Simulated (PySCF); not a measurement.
**Ionisation energy of Ac⁷⁰⁺ by level of theory**

Ac⁷⁰⁺ [Ar] 3d1 [3d3/2^1, M_J = 3/2] → Ac⁷¹⁺ [Ar], as a difference of total energies. Computed with PySCF 2.14 in an uncontracted even-tempered set (15 s from 25 bohr⁻², ratio 2.8; 13 p from 33 bohr⁻², ratio 2.8; 8 d from 33 bohr⁻², ratio 2.8; 3 f from 100 bohr⁻², ratio 3), with the two-component X2C-1e Hamiltonian. Correlated levels: [Ne] frozen; the 72 highest virtual spinors dropped. "Screened" scales the spin-orbit matrix elements by Boettger's factors to mimic the two-electron term; Breit and QED terms are absent.

| method | ionisation energy (eV) |
| --- | --- |
| GHF (spin-free) | 8381.0 |
| GMP2 (spin-free) | 8380.6 |
| GHF (screened spin-orbit) | 8490.5 |
| GMP2 (screened spin-orbit) | 8490.2 |

Breit and QED terms and the two-electron picture change are absent.

The spin-free rows lack the spin-orbit shift.

For comparison: 8480 ± 60 eV (theoretical estimate listed by NIST; NIST Atomic Spectra Database, ionization energies).
